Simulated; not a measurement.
Species: the palladium ion Pd3+. Configuration: [Kr] 4d7. Calculated with a radial shooting solver on a logarithmic mesh with Libxc functionals: Dirac Kohn-Sham, LDA (Slater exchange, Perdew-Wang correlation), spin-unpolarised, spherical densities, finite nucleus; open shells fill j = l - 1/2 first; Fermi nuclear charge, rms radius 4.5318 fm.

Unscreened Slater integrals over Kohn-Sham orbitals (eV). Large and small components are both included.

integral          value
F0(4d5/2,4d5/2)  18.751
F2(4d5/2,4d5/2)  9.4033
F4(4d5/2,4d5/2)  6.1659
F0(4d5/2,4d3/2)  18.846
F2(4d5/2,4d3/2)  9.4493
G2(4d5/2,4d3/2)  9.4445
G4(4d5/2,4d3/2)  6.1935
F0(4d5/2,4p3/2)  20.805
F2(4d5/2,4p3/2)  10.321
G1(4d5/2,4p3/2)  13.020
G3(4d5/2,4p3/2)  7.9684
F0(4d5/2,4p1/2)  21.029
G3(4d5/2,4p1/2)  7.9000
F0(4d3/2,4d3/2)  18.942
F2(4d3/2,4d3/2)  9.4975
F0(4d3/2,4p3/2)  20.937
F2(4d3/2,4p3/2)  10.416
G1(4d3/2,4p3/2)  13.167
G3(4d3/2,4p3/2)  8.0619
F0(4d3/2,4p1/2)  21.165
G1(4d3/2,4p1/2)  13.092
F0(4p3/2,4p3/2)  23.699
F2(4p3/2,4p3/2)  12.416
F0(4p3/2,4p1/2)  24.037
G2(4p3/2,4p1/2)  12.557
F0(4p1/2,4p1/2)  24.394

Time and hardware: the run behind this needed 0.14 s of wall time on one thread (processor not recorded).
